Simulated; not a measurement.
Input (RI-MP2/cc-pVTZ):
A basis named .json is the Basis Set Exchange file of that set.

Input:
```yaml
crystal:
  periodic: [false, false, false]
  atoms:
    - {symbol: Ga, position_ang: [-0.00000000, -0.00000000, -0.05077840]}
    - {symbol: H, position_ang: [0.00000000, 0.00000000, 1.57413054]}
basis:
  gaussian:
    orbitals: cc-pVTZ
    fitting: {mean_field: def2-universal-jkfit, correlation: cc-pVTZ-RIFIT.json}
magnetization: {spin_polarized: true, initial_magnetization: 2}
correlation: {method: mp2, electrons: outside_noble_gas}
```

Output:

```
Functional definition: HF
integrals: 0.01 GiB planned
284 factors; integrals over basis functions are off by at most 1.2e0 eV
196 factors; integrals over basis functions are off by at most 1.3e2 eV
mean field: 0.09 GiB planned
mean field evaluation 1: about -52348.2903 eV, gradient 5.3e0 eV
mean field evaluation 2: about -52348.7190 eV, gradient 2.4e0 eV
mean field evaluation 4: about -52348.8636 eV, gradient 5.5e-1 eV
mean field evaluation 8: about -52348.8813 eV, gradient 2.2e-6 eV
mean field -52348.88127885 eV, -1923.7859036514 hartree, gradient 2.2e-6 eV, S^2 2.015558; 2 other end points of the search recorded, 0 dependent functions left out
14 core orbitals not correlated
reference -52348.88127885 eV, -1923.7859036514 hartree; 3, 1 occupied and 40, 42 virtual orbitals, 196 factors
second order -1.12474562 eV of doubles, -0.00000000 eV of singles
Total energy: -52350.00602446 eV, -1923.8272372905 hartree
```

This is an excited triplet: at this geometry the singlet lies 2.01 eV lower at CCSD(T)/CBS(aug-cc-pVTZ,aug-cc-pVQZ).
